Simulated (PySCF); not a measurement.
Magnetic susceptibility: `[H][Al]([H])([H])<-[N](C)(C)C`, C3H12AlN

Cartesian coordinates in Å; atom numbers follow the order of the lines, from 1:
```xyz
17

Al    0.021    0.015   -1.897
N    -0.001   -0.002    0.149
C     0.637    1.216    0.620
C    -1.385   -0.058    0.587
C     0.729   -1.172    0.604
H     0.663    1.266    1.713
H     0.091    2.074    0.228
H     1.653    1.255    0.228
H    -1.918    0.801    0.181
H    -1.845   -0.961    0.187
H    -1.468   -0.057    1.679
H     0.260   -2.063    0.187
H     1.750   -1.120    0.227
H     0.745   -1.243    1.696
H     1.579    0.051   -2.113
H    -0.785    1.347   -2.129
H    -0.725   -1.348   -2.148
```

Computed, not measured: GIAO BHandHLYP/def2-SVP magnetisability, rotational g tensor and spin-rotation constants, non-relativistic, gas phase in PySCF. Geometry: GFN2-xTB.

(1) What are the magnetisability and the molar susceptibility?

(2) Split it along the inertial axes a, b, c into diamagnetic and paramagnetic parts about the centre of mass, with the quadrupole moment.

(3) And the rotational g tensor?

Answers

(1) Isotropic -1075 × 10⁻³⁰ J/T², or -64.8 × 10⁻⁶ cm³/mol; principal values -1082, -1081, -1063 × 10⁻³⁰ J/T², anisotropy 18 × 10⁻³⁰ J/T² (root of half the summed squared differences of the principal values). The susceptibility is in cgs units.

(2) 
| axis | χ (10⁻⁶ cm³/mol) | diamagnetic (10⁻⁶ cm³/mol) | paramagnetic (10⁻⁶ cm³/mol) | summed x² of all electrons (Å²) | quadrupole Θ (D Å) |
| --- | --- | --- | --- | --- | --- |
| a | -64.0 | -389.9 | 325.9 | 82.5 | -2.66 |
| b | -65.1 | -545.0 | 479.8 | 46.0 | +1.33 |
| c | -65.1 | -545.0 | 479.8 | 46.0 | +1.33 |

Anisotropies 2χaa − χbb − χcc = +2.2 and 2χbb − χaa − χcc = -1.1 × 10⁻⁶ cm³/mol. Θ is traceless in Buckingham's convention.

(3) 
| axis | rotational constant (GHz) | g | nuclear part | electronic part |
| --- | --- | --- | --- | --- |
| a | 4.6659 | -0.0286 | 0.6858 | -0.7144 |
| b | 2.8243 | -0.0190 | 0.6177 | -0.6367 |
| c | 2.8242 | -0.0190 | 0.6177 | -0.6367 |

Prolate top; isotopes 27Al, 12C, 1H, 14N; no vibrational averaging.

The PySCF run behind this (17 atoms in its input) took 17 s of wall time on one thread of Arm Neoverse V1, with a peak memory of 0.55 GiB. The host was shared with other jobs.
